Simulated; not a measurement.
PBE against PBE0 for LaF3. Each level is taken at its own relaxed geometries (where no basis is named, def2-TZVP with def2 ECPs; DFT functionals carry a dispersion term only where D3 is named).

The structure compared is the lowest at PBE0 among those that both levels reach and that pass the checks made (modes over 15 cm⁻¹, clear bonding, no singlet with degenerate open orbitals and, where defined, T1 under 0.022 for singlets or 0.03 for open shells and <S²> within 0.1 of the pure value). Its geometry at PBE:

```xyz
4

La    -0.0862     0.1552     0.3789
F     -1.7498    -1.1361    -0.0857
F      0.0551     1.8781    -0.9105
F      1.7810    -0.8972     0.6172
```
Charge 0, spin multiplicity 1.

```
quantity                                                PBE  r2SCAN  B3LYP (VWN5)  PBE0
----------------------------------------------------  -----  ------  ------------  ----
mean F–La bond of the singlet (Å)                     2.157   2.150         2.162     …
highest mode of the singlet (cm⁻¹)                      521     533           522     …
harmonic zero-point energy of the singlet (kcal/mol)   2.65    2.70          2.65     …
```

### Question
Estimate the withheld PBE0 values from the levels shown.

### Answer

- mean F–La bond of the singlet (Å), PBE0: 2.144
- highest mode of the singlet (cm⁻¹), PBE0: 534
- harmonic zero-point energy of the singlet (kcal/mol), PBE0: 2.71

PBE − PBE0: mean F–La bond of the singlet (Å) +0.013; highest mode of the singlet (cm⁻¹) -13; harmonic zero-point energy of the singlet (kcal/mol) -0.06.

Singlets are unrestricted at PBE, r2SCAN, B3LYP (VWN5), PBE0. Only some starts were tried; other isomers or loose complexes may lie lower. Multiplicity 3 is left out (unconverged or unlike at the two levels, or too high above the lowest end found). Multiplicity 5 is left out (unconverged or unlike at the two levels, or too high above the lowest end found). Modes are matched by rank, not by symmetry. 

PBE0 is itself an approximate functional, so these are differences between two approximations. Differences are taken before rounding.
Like structures have the same bonds, angles within 12° and torsions within 30°; open shells and d-metal species must also agree within 0.045 Å and 12 % in the top mode, and such a diatomic may not be both longer by over 0.015 Å and stiffer by over 3 % at one level, to screen out the grossest mismatches of electronic state.
Spin–orbit coupling is left out, which matters for heavy atoms.
Bonds are judged by distance (1.2 times the sum of covalent radii, 1.32 for bridging hydrogen, 1.5 where pieces are held stiffly; atoms across a flat four-ring of two O, N, S or halogen bridges, and doubly bridged s-block atoms, are not joined).
